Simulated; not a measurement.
Born–Oppenheimer molecular dynamics of CH8GeO (11 atoms, charge 0, multiplicity 1). It starts at the highest image of a converged band. Of that band: The profile has 2 maxima (images 2, 4) with wells between them (image 3): this band takes more than one step, which may be the mechanism or a detour left from its start path. Neighbouring images differ by up to 1.6 eV, so the band resolves the path poorly. A vibrational analysis at the climbing image gives one clearly imaginary mode, 1158i cm⁻¹: a first-order saddle point.

Method: RKS PBE-D4/def2-SVP.

* ensemble: NVE (velocity Verlet)
* time step: 0.5 fs
* steps asked: 200
* starting velocities drawn for: 300 K
* seed: 8072

First frame:

```xyz
11
Properties=species:S:1:pos:R:3
Ge -0.531 0.834 -1.069
H 1.395 0.850 -1.105
H -0.554 0.767 -2.618
H -0.470 2.270 -0.479
H -1.893 0.220 -0.574
H 1.251 0.002 -0.451
O 0.389 -0.706 -0.063
C 0.157 -0.994 1.313
H 0.646 -1.953 1.581
H 0.545 -0.190 1.979
H -0.934 -1.100 1.487
```

**Question.** How far do the bonds stretch over the last three quarters of this one trajectory? (Pairs bonded in most of those frames.)

**Answer.** 
```csv
bond,mean (Å),spread (Å),shortest,longest
Ge1–H2,1.557,0.050,1.47,1.63
Ge1–H3,1.556,0.035,1.50,1.61
Ge1–H4,1.563,0.045,1.49,1.63
Ge1–H5,1.552,0.026,1.50,1.60
H6–O7,0.975,0.012,0.95,1.00
O7–C8,1.430,0.031,1.38,1.47
C8–H9,1.118,0.028,1.07,1.16
C8–H10,1.119,0.027,1.08,1.17
C8–H11,1.111,0.013,1.09,1.13
```

Mean temperature of the second half: 1363 K. The conserved energy stayed within 0.15 meV per atom of its start (net change 0.12 meV per atom), so the integration is sound. The system heated up, since it started high on the potential surface and ran downhill. A run of 0.1 ps of so small a system gives no equilibrium averages. The orbitals stay closed-shell, which can raise the energy where a bond breaks towards radicals; this wasn't checked here.

Time of the run: 3.4 min on 2 threads of Intel(R) Xeon(R) Platinum 8488C (Sapphire Rapids) (shared host), peak memory 0.15 GiB.
